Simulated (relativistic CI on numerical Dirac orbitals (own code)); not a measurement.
# Crystal-field levels of Cf⁵⁺, 5f7

Calculated by Dirac-Coulomb-Breit CI, KLI orbitals optimised for each configuration, model QED (radiative potential, 1s self-energy scaled to tabulated hydrogen-like ionisation energies), valence Slater integrals scaled by 0.8, one configuration in a parametric crystal field (own radial code).

Field parameters in Wybourne normalisation; cubic f-shell fields have B⁴₄ = √(5/14) B⁴₀ and B⁶₄ = −√(7/2) B⁶₀. The field is a parameter set, without covalency.

S and J are read from ⟨S²⟩ = S(S + 1) and ⟨J²⟩ = J(J + 1) of each level; they are not fictitious spins.

Oh, B40 = 3170, B60 = 3610 cm⁻¹, the lowest 10 levels:

```json
{"E (cm⁻¹)": "0.0", "Degeneracy": "4", "Irrep": "Γ8", "S": "3.19", "J": "3.51"}
{"E (cm⁻¹)": "4.1", "Degeneracy": "2", "Irrep": "Γ7", "S": "3.19", "J": "3.51"}
{"E (cm⁻¹)": "37.8", "Degeneracy": "2", "Irrep": "Γ6", "S": "3.20", "J": "3.51"}
{"E (cm⁻¹)": "17242", "Degeneracy": "4", "Irrep": "Γ8", "S": "1.95", "J": "3.64"}
{"E (cm⁻¹)": "17941", "Degeneracy": "2", "Irrep": "Γ7", "S": "1.99", "J": "3.58"}
{"E (cm⁻¹)": "19051", "Degeneracy": "2", "Irrep": "Γ6", "S": "2.05", "J": "3.76"}
{"E (cm⁻¹)": "22679", "Degeneracy": "2", "Irrep": "Γ7", "S": "2.28", "J": "3.23"}
{"E (cm⁻¹)": "23230", "Degeneracy": "4", "Irrep": "Γ8", "S": "2.28", "J": "3.21"}
{"E (cm⁻¹)": "24154", "Degeneracy": "2", "Irrep": "Γ6", "S": "2.13", "J": "3.69"}
{"E (cm⁻¹)": "24894", "Degeneracy": "2", "Irrep": "Γ7", "S": "2.19", "J": "3.53"}
```

Oh, B40 = -5880, B60 = 4040 cm⁻¹, the lowest 10 levels:

```csv
E (cm⁻¹),Degeneracy,Irrep,S,J
0.0,4,Γ8,3.18,3.52
1.4,2,Γ6,3.19,3.52
92.8,2,Γ7,3.20,3.51
16841,4,Γ8,1.95,3.70
17874,2,Γ6,2.03,3.82
19423,2,Γ7,2.03,3.52
22570,2,Γ7,2.28,3.59
22806,4,Γ8,2.27,3.41
23831,2,Γ6,2.17,3.77
24453,4,Γ8,2.19,4.14
```

The next free-ion level lies 18314 cm⁻¹ above the lowest; the field splits the ground level into components whose J stays near 7/2 as long as their spread is small against that gap.

Levels of this model without a field, named by their leading LS term (the scale mimics covalency, so terms lie below those of the real free ion): 8S°_7/2 0, 4D°_7/2 18314, 6P°_5/2 23830, 6I°_7/2 24970, 6I°_9/2 26178, 6P°_3/2 27048, 6I°_17/2 28384, 6I°_11/2 29345 cm⁻¹.
